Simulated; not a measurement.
Input (PBE0/6-31G*):

Input:
```yaml
crystal:
  periodic: [false, false, false]
  atoms:
    - {symbol: P, position_ang: [-1.00461171, -0.37909113, -0.03250634]}
    - {symbol: P, position_ang: [1.00461171, 0.37909113, 0.03250634]}
    - {symbol: H, position_ang: [-1.59475521, 0.19172810, 1.11421367]}
    - {symbol: H, position_ang: [-1.58868246, 0.36373926, -1.07947105]}
    - {symbol: H, position_ang: [1.58868246, -0.36373926, 1.07947105]}
    - {symbol: H, position_ang: [1.59475521, -0.19172810, -1.11421367]}
basis:
  gaussian:
    orbitals: 6-31G*
hamiltonian:
  xc: {name: PBE0}
total_charge: 1
magnetization: {spin_polarized: true, initial_magnetization: 1}
```

End of the output:

```
integrals: 0.01 GiB planned
458 factors; integrals over basis functions are off by at most 9.0e-4 eV
mean field: 0.16 GiB planned
mean field evaluation 1: about -18624.3659 eV, gradient 1.2e1 eV
mean field evaluation 2: about -18624.8326 eV, gradient 8.8e0 eV
mean field evaluation 4: about -18625.3245 eV, gradient 6.0e-1 eV
mean field evaluation 8: about -18625.4895 eV, gradient 5.8e-2 eV
mean field evaluation 16: about -18625.4896 eV, gradient 2.3e-5 eV
mean field -18625.48955317 eV, -684.4741162689 hartree, gradient 2.6e-5 eV, S^2 0.759669; 0 other end points of the search recorded, 0 dependent functions left out
reference -18625.48957415 eV, -684.4741170399 hartree; 17, 16 occupied and 29, 30 virtual orbitals, 458 factors
Total energy: -18625.48957415 eV, -684.4741170399 hartree
```
